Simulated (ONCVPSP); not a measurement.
Building the ONCV potential for Ce (Z = 58) (PBE, scalar-relativistic).

Input for ONCVPSP 4.0.1:

```
# ATOM AND REFERENCE CONFIGURATION
# atsym  z   nc   nv     iexc    psfile
  Ce 58.00   10    3        4      upf
#
#   n    l    f
    1    0    2.00
    2    0    2.00
    2    1    6.00
    3    0    2.00
    3    1    6.00
    3    2   10.00
    4    0    2.00
    4    1    6.00
    4    2   10.00
    4    3    1.00
    5    0    2.00
    5    1    6.00
    5    2    1.00
#
# PSEUDOPOTENTIAL AND OPTIMIZATION
# lmax
    2
#
#   l,   rc,      ep,       ncon, nbas, qcut
    0    1.55    0.00    3    6    4.60
    1    2.25    0.00    4    7    5.00
    2    2.30    0.00    3    7    4.90
#
# LOCAL POTENTIAL
# lloc, lpopt,  rc(5),   dvloc0
    4    5    1.55    3.00
#
# VANDERBILT-KLEINMAN-BYLANDER PROJECTORs
# l, nproj, debl
    0    3    3.30
    1    1    1.00
    2    2    3.20
#
# MODEL CORE CHARGE
# icmod, fcfact, rcfact
    3    5.50    1.10
#
# LOG DERIVATIVE ANALYSIS
# epsh1, epsh2, depsh
   -3.00    5.00    0.02
#
# OUTPUT GRID
# rlmax, drl
    6.00    0.01
#
# TEST CONFIGURATIONS
# ncnf
    4
# nvcnf
#   n    l    f
    4
    5    0    2.00
    5    1    6.00
    5    2    1.00
    6    0    2.00
#
    4
    5    0    2.00
    5    1    6.00
    5    2    1.00
    6    0    1.00
#
    3
    5    0    2.00
    5    1    6.00
    5    2    0.00
#
    4
    5    0    2.00
    5    1    5.00
    5    2    1.00
    6    0    2.00
#
```

Command:

```bash
oncvpsp.x < Ce.dat > Ce.out
```

The program printed (shortened: citation, most of the input echo, consistency checks and plot data are left out):

```
ONCVPSP  (Optimized Norm-Conservinng Vanderbilt PSeudopotential)
scalar-relativistic version 4.0.1

#   n    l    f        energy (Ha)
    1    0    2.00    -1.4804175E+03
    2    0    2.00    -2.3743340E+02
    2    1    6.00    -2.1268646E+02
    3    0    2.00    -5.1499123E+01
    3    1    6.00    -4.3629852E+01
    3    2   10.00    -3.2455480E+01
    4    0    2.00    -1.0797875E+01
    4    1    6.00    -8.2292709E+00
    4    2   10.00    -4.5328825E+00
    4    3    1.00    -6.6805954E-01
    5    0    2.00    -1.9614158E+00
    5    1    6.00    -1.3205866E+00
    5    2    1.00    -5.4588356E-01

Reference configufation results
  iterations    21
  all-electron total energy (Ha)   -8.85982612D+03

Begin loop to  construct optimized pseudo wave functions
and semi-local pseudopoentials for all angular momenta

   Wellstate for l =  0  n =  7
     eigenvalue =   1.3386
     asymptotic potential =   1.8386
     half-point radius =  3.0222

   Wellstate for l =  0  n =  8
     eigenvalue =   4.6386
     asymptotic potential =   5.1386
     half-point radius =  2.8274

Calculating optimized projector #   1

 for l=   0

    Fraction of norm inside rc  0.562051
    Optimizing pswf for qcut=   4.61 a_B^-1,  ecut=  10.63 Ha
    Residual kinetic energy error=  3.99D-03 Ha

    Energy error per electron        Cutoff
         Ha          eV             Ha
         0.01000     0.27211        9.29
         0.00100     0.02721       25.56
         0.00010     0.00272       47.70
         0.00001     0.00027       90.58

Calculating optimized projector #   2

 for l=   0

    Fraction of norm inside rc  0.047974
    Optimizing pswf for qcut=   4.61 a_B^-1,  ecut=  10.63 Ha
    Residual kinetic energy error=  4.32D-03 Ha

    Energy error per electron        Cutoff
         Ha          eV             Ha
         0.01000     0.27211        9.50
         0.00100     0.02721       16.84
         0.00010     0.00272       37.13
         0.00001     0.00027       57.09

Calculating optimized projector #   3

 for l=   0

    Fraction of norm inside rc  0.038983
    Optimizing pswf for qcut=   4.61 a_B^-1,  ecut=  10.63 Ha
    Residual kinetic energy error=  5.30D-02 Ha

    Energy error per electron        Cutoff
         Ha          eV             Ha
         0.01000     0.27211       13.60
         0.00100     0.02721       26.28
         0.00010     0.00272       67.27
         0.00001     0.00027       83.72

Calculating optimized projector #   1

 for l=   1

    Fraction of norm inside rc  0.816521
    Optimizing pswf for qcut=   5.01 a_B^-1,  ecut=  12.53 Ha
    Residual kinetic energy error=  6.29D-05 Ha

    Energy error per electron        Cutoff
         Ha          eV             Ha
         0.01000     0.27211        4.01
         0.00100     0.02721        9.25
         0.00010     0.00272       12.00
         0.00001     0.00027       26.95

   Wellstate for l =  2  n =  8
     eigenvalue =   2.6541
     asymptotic potential =   3.1541
     half-point radius =  4.3577

Calculating optimized projector #   1

 for l=   2

    Fraction of norm inside rc  0.456735
    Optimizing pswf for qcut=   4.91 a_B^-1,  ecut=  12.03 Ha
    Residual kinetic energy error=  1.35D-06 Ha

    Energy error per electron        Cutoff
         Ha          eV             Ha
         0.01000     0.27211        4.72
         0.00100     0.02721        6.35
         0.00010     0.00272        7.79
         0.00001     0.00027        9.11

Calculating optimized projector #   2

 for l=   2

    Fraction of norm inside rc  0.098640
    Optimizing pswf for qcut=   4.91 a_B^-1,  ecut=  12.03 Ha
    Residual kinetic energy error=  2.53D-05 Ha

    Energy error per electron        Cutoff
         Ha          eV             Ha
         0.01000     0.27211        6.72
         0.00100     0.02721        7.95
         0.00010     0.00272        9.51
         0.00001     0.00027       28.12

Construct Vanderbilt / Kleinmman-Bylander projectors

B matrix Hermiticity error, ll=   0
   1   2   -3.2471E-04
   1   3    6.0296E-04
   2   3    1.4074E-04

  Orthonormal projector coefficients  1.3525E+01  3.3197E+00  5.3724E-01

B matrix Hermiticity error, ll=   2
   1   2    1.5246E-04

  Orthonormal projector coefficients  2.1677E+00  4.7170E-01

Model core correction analysis
  based on d2Exc/dn_idn_j

d2excae - all-electron derivatives

   -2.632715D-02   -2.308451D-02   -1.185815D-02
   -2.308450D-02   -2.318178D-02   -1.629219D-02
   -1.185762D-02   -1.629197D-02   -2.313105D-02

d2excps - pseudofunction derivatives with no core correction

   -3.404651D-02   -2.796522D-02   -1.367041D-02
   -2.796612D-02   -2.585301D-02   -1.720936D-02
   -1.367018D-02   -1.720908D-02   -2.363271D-02

rms 2nd derivative error    3.695030E-03

rmatch, rhocmatch    1.1938    3.6038

Teter function model core charge with specified parameters

d2excps - pseudofunction derivatives with core correction

   -3.011447D-02   -2.526517D-02   -1.322611D-02
   -2.526575D-02   -2.403215D-02   -1.700219D-02
   -1.322579D-02   -1.700195D-02   -2.367771D-02

rms 2nd derivative error    1.814456E-03

Pseudoatom total energy  -31.899855

Diagnostic tests using Vanderbilt-Kleinman-Bylander pseudopotentials
  1 or more projectors used as specified by nproj input data

   l    rcore       rmatch      e in        delta e   norm test  slope test

   0   1.5533060   1.6004677  -1.9614158   0.0000568   1.0001093   1.0002567
   0   1.5533060   1.6004677   1.3385842  -0.0000118   1.0004739   1.0004739
   0   1.5533060   1.6004677   4.6385842   0.0003177   1.0004281   1.0004281

   1   2.2507736   2.3191120  -1.3205866  -0.0000022   0.9999969   1.0000048

   2   2.3052803   2.3752736  -0.5458836   0.0000057   1.0000354   1.0000983
   2   2.3052803   2.3752736   2.6541164   0.0001158   1.0001830   1.0001830

 Testing for bound ghosts
   n   l    E NL Schr. Eq   E Basis Diag.   E Cutoff

   1   0       -1.961359       -1.961203     77.73

   2   1       -1.320589       -1.320549     30.67

   3   2       -0.545878       -0.544471     48.42

 Testing for highly-localized positive-energy ghosts
       l    <radius>/rc     E Basis Diag.   E Cutoff

       0        0.350442        8.121264     77.73  WARNING - GHOST(+)

Test configuration 0

   n   l     f        eae           eps        diff
   1   0  2.0000-1480.41747061
   2   0  2.0000 -237.43339831
   2   1  6.0000 -212.68646148
   3   0  2.0000  -51.49912321
   3   1  6.0000  -43.62985240
   3   2 10.0000  -32.45548012
   4   0  2.0000  -10.79787533
   4   1  6.0000   -8.22927087
   4   2 10.0000   -4.53288251
   4   3  1.0000   -0.66805954
   5   0  2.0000   -1.96141576   -1.96135897    5.68D-05
   5   1  6.0000   -1.32058656   -1.32058877   -2.21D-06
   5   2  1.0000   -0.54588356   -0.54587784    5.73D-06

    Total energies and differences
      AE_ref= -8.85982612D+03  AE_tst= -8.85982612D+03  dif=  0.00D+00
      PS_ref= -3.18998547D+01  PS_tst= -3.18998547D+01  dif= -3.55D-14
      PSP excitation error=  3.55D-14

Test configuration 1

   n   l     f        eae           eps        diff
   1   0  2.0000-1479.94110866
   2   0  2.0000 -236.95921040
   2   1  6.0000 -212.21215917
   3   0  2.0000  -51.02550606
   3   1  6.0000  -43.15622483
   3   2 10.0000  -31.98186178
   4   0  2.0000  -10.32482030
   4   1  6.0000   -7.75631720
   4   2 10.0000   -4.06023881
   4   3  1.0000   -0.19776557
   5   0  2.0000   -1.49165757   -1.49036797    1.29D-03
   5   1  6.0000   -0.85351103   -0.85256200    9.49D-04
   5   2  1.0000   -0.11241853   -0.11237140    4.71D-05
   6   0  2.0000   -0.13761889   -0.13783267   -2.14D-04

    Total energies and differences
      AE_ref= -8.85982612D+03  AE_tst= -8.86045642D+03  dif= -6.30D-01
      PS_ref= -3.18998547D+01  PS_tst= -3.25305581D+01  dif= -6.31D-01
      PSP excitation error=  4.02D-04

Test configuration 2

   n   l     f        eae           eps        diff
   1   0  2.0000-1480.16007880
   2   0  2.0000 -237.17727305
   2   1  6.0000 -212.43027002
   3   0  2.0000  -51.24341272
   3   1  6.0000  -43.37413539
   3   2 10.0000  -32.19975493
   4   0  2.0000  -10.54259113
   4   1  6.0000   -7.97405561
   4   2 10.0000   -4.27786647
   4   3  1.0000   -0.41470364
   5   0  2.0000   -1.70862914   -1.70784674    7.82D-04
   5   1  6.0000   -1.06993806   -1.06938746    5.51D-04
   5   2  1.0000   -0.31469321   -0.31467173    2.15D-05
   6   0  1.0000   -0.31201117   -0.31217765   -1.66D-04

    Total energies and differences
      AE_ref= -8.85982612D+03  AE_tst= -8.86023334D+03  dif= -4.07D-01
      PS_ref= -3.18998547D+01  PS_tst= -3.23072274D+01  dif= -4.07D-01
      PSP excitation error=  1.56D-04

Test configuration 3

   n   l     f        eae           eps        diff
   1   0  2.0000-1480.81149717
   2   0  2.0000 -237.83077466
   2   1  6.0000 -213.08373478
   3   0  2.0000  -51.89343533
   3   1  6.0000  -44.02418306
   3   2 10.0000  -32.85042818
   4   0  2.0000  -11.18922491
   4   1  6.0000   -8.62048481
   4   2 10.0000   -4.92396187
   4   3  1.0000   -1.05268605
   5   0  2.0000   -2.33978250   -2.34069519   -9.13D-04
   5   1  6.0000   -1.68760204   -1.68864751   -1.05D-03

    Total energies and differences
      AE_ref= -8.85982612D+03  AE_tst= -8.85912132D+03  dif=  7.05D-01
      PS_ref= -3.18998547D+01  PS_tst= -3.11946743D+01  dif=  7.05D-01
      PSP excitation error= -3.85D-04

Test configuration 4

   n   l     f        eae           eps        diff
   1   0  2.0000-1480.36184588
   2   0  2.0000 -237.37241552
   2   1  6.0000 -212.62625840
   3   0  2.0000  -51.43381774
   3   1  6.0000  -43.56464957
   3   2 10.0000  -32.39050230
   4   0  2.0000  -10.72912410
   4   1  6.0000   -8.16036881
   4   2 10.0000   -4.46320550
   4   3  1.0000   -0.58595543
   5   0  2.0000   -1.86005818   -1.86246889   -2.41D-03
   5   1  5.0000   -1.20512756   -1.20772430   -2.60D-03
   5   2  1.0000   -0.40431174   -0.40500605   -6.94D-04
   6   0  2.0000   -0.36064653   -0.36132151   -6.75D-04

    Total energies and differences
      AE_ref= -8.85982612D+03  AE_tst= -8.85943256D+03  dif=  3.94D-01
      PS_ref= -3.18998547D+01  PS_tst= -3.15053284D+01  dif=  3.95D-01
      PSP excitation error= -9.64D-04
```

The run took about 5.1 s on one core of a shared server CPU.
